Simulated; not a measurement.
The same path of BCl2H5OSi (10 atoms, charge 0, multiplicity 1) was run twice with different band settings. Lost on the way: B1–H2, O5–H10. Made: H2–H10.

Computed with RKS PBE0-D4/def2-SVP.

Relaxed end points:

```xyz
10
Properties=species:S:1:pos:R:3
B 0.093 -0.099 0.170
H 0.661 0.470 1.069
Cl 1.203 -0.655 -1.186
Cl -1.423 0.744 -0.405
O -0.417 -1.498 0.761
Si -0.527 -2.943 -0.239
H 0.803 -3.583 -0.290
H -1.468 -3.745 0.594
H -1.134 -2.622 -1.549
H -1.145 -1.350 1.383
```

```xyz
10
Properties=species:S:1:pos:R:3
B 0.203 -0.429 -0.712
H -0.668 -0.211 2.245
Cl 1.555 0.683 -0.808
Cl -1.444 0.210 -0.841
O 0.417 -1.734 -0.549
Si -0.646 -3.046 -0.409
H 0.216 -4.241 -0.228
H -1.526 -2.845 0.774
H -1.451 -3.160 -1.656
H -0.012 -0.508 2.490
```

Common settings: movable images 7; spring 5.0 eV/Å²; start path through a guess of the saddle point; force threshold 0.05 eV/Å; iteration limit 60; end points relaxed.

| run | climbing image | optimiser |
| --- | --- | --- |
| 1 | yes | quadratic models (default) |
| 2 | from the first iteration | fire |

(1) What does each run give, and how far can it be trusted?

Results:

(1) Run 1: converged after 26 iterations, highest image 1.116 eV above the first end. The profile has 2 maxima (images 2, 5) with wells between them (image 3): this band takes more than one step, which may be the mechanism or a detour left from its start path. Neighbouring images differ by up to 1.5 eV, so the band resolves the path poorly. A vibrational analysis at the climbing image gives one clearly imaginary mode, 1412i cm⁻¹: a first-order saddle point.
Run 2: converged after 51 iterations, highest image 1.147 eV above the first end. The order of the point at the top wasn't checked.
The orbitals stay closed-shell, which can raise the energy where a bond breaks towards radicals; this wasn't checked here.

Wall-clock times: PBE0-D4/def2-SVP relaxation (2 runs, 10 atoms), 75 to 94 s each; PBE0-D4/def2-SVP vibrational analysis, 1.9 min; PBE0-D4/def2-SVP path search (2 runs, 10 atoms), 9.3 to 17 min each. They ran on 2 threads of Arm Neoverse V1. Launch command: `dft run input.yaml --threads 2 --pin off --max-ram 3072MiB --backend cpu --events-out ev --progress --plain --runs-dir out`. The times give a sense of scale, and aren't a controlled comparison. The hosts were shared, and the program was a development build.
